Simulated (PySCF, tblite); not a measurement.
Isomers of C6H11FSSi, one GFN2-xTB conformer each. Single-point energies are computed at PBE0/pcSseg-1 (PySCF, gas phase, no added dispersion term), electronic only.

Question: Rank them by PBE0/pcSseg-1 energy, lowest first (kcal/mol).
A. `[CH3:1][C@@H:2]1[C@H:3]([F:4])[C@@:5]12[SiH2:6][CH2:7][CH2:8][S:9]2` with C1–C2–C3–F4 0°, C2–C3–C5–Si6 -112°, C3–C5–Si6–C7 -156°, C5–Si6–C7–C8 -18°
B. `[CH3:1][C@@H:2]1[C@H:3]([F:4])[C@:5]12[CH2:6][SiH2:7][CH2:8][S:9]2` with C1–C2–C3–F4 -2°, C2–C3–C5–C6 112°, C3–C5–C6–Si7 104°, C5–C6–Si7–C8 11°
C. `[F:1][C@@H:2]1[C@@H:3]([SiH3:4])[C@:5]12[CH2:6][CH2:7][CH2:8][S:9]2` with F1–C2–C3–Si4 140°, C2–C3–C5–C6 111°, C3–C5–C6–C7 180°, C5–C6–C7–C8 -49°

Answer: B (0.0), A (3.2), C (7.2).

GFN2-xTB itself gives, in the same order: 9.6, 12.1, 0.0. GFN2-xTB puts F[C@@H]1[C@@H]([SiH3])[C@]12CCCS2 lowest instead; measured from each level's own lowest isomer, the values differ by up to 9.6 kcal/mol (C[C@@H]1[C@H](F)[C@]12C[SiH2]CS2: 9.6 against 0.0).

Question: Which frontier levels, dipoles and rotational constants go with these structures?

Answer: 
```tsv
SMILES	HOMO (eV, PBE0/pcSseg-1)	LUMO (eV)	dipole (D)	A, B, C (MHz)
C[C@@H]1[C@H](F)[C@]12C[SiH2]CS2	-6.32	0.18	0.61	1800, 896.7, 784.9
C[C@@H]1[C@H](F)[C@@]12[SiH2]CCS2	-6.27	0.26	3.00	1812, 935.4, 818.5
F[C@@H]1[C@@H]([SiH3])[C@]12CCCS2	-6.26	0.32	1.78	1600, 955.9, 694.5
```

Question: What happens when harmonic zero-point energies from GFN2-xTB frequencies are added?

Answer: 
```json
{"SMILES": "C[C@@H]1[C@H](F)[C@]12C[SiH2]CS2", "ZPE (kcal/mol)": "95.3", "electronic (kcal/mol)": "0.0", "with ZPE (kcal/mol)": "0.0"}
{"SMILES": "C[C@@H]1[C@H](F)[C@@]12[SiH2]CCS2", "ZPE (kcal/mol)": "95.5", "electronic (kcal/mol)": "3.2", "with ZPE (kcal/mol)": "3.4"}
{"SMILES": "F[C@@H]1[C@@H]([SiH3])[C@]12CCCS2", "ZPE (kcal/mol)": "94.4", "electronic (kcal/mol)": "7.2", "with ZPE (kcal/mol)": "6.3"}
```

The zero-point energies span 1.1 kcal/mol. The order is unchanged.

Wall-clock times with 20 atoms in the input: PBE0/pcSseg-1 NMR shielding in PySCF (3 runs), 45 s to 1.8 min each. They ran on one thread of Arm Neoverse N1 or Arm Neoverse V2. The times give a sense of scale. The hosts were shared with other jobs, which can slow a run.
